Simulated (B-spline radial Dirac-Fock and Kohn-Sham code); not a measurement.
Level of theory: a relativistic independent-particle model: LDA orbitals of the hole state, radiative multipoles to third order, Auger rates from the Coulomb interaction with a continuum orbital, Dirac-Fock energies; a radial finite-basis atomic code. Free neutral atoms.

Q: Order these holes by natural width, smallest first.
A. As M5 (3d5/2)
B. Bi M4 (3d3/2)
C. Au L2 (2p1/2)
D. Np K (1s)
E. Lu L2 (2p1/2)

A: A (0.0627 eV), B (2.78 eV), E (4.51 eV), C (5.59 eV), D (97.0 eV).

Values without a named source are computed, but for edge energies of neutral atoms, which are taken from tables.
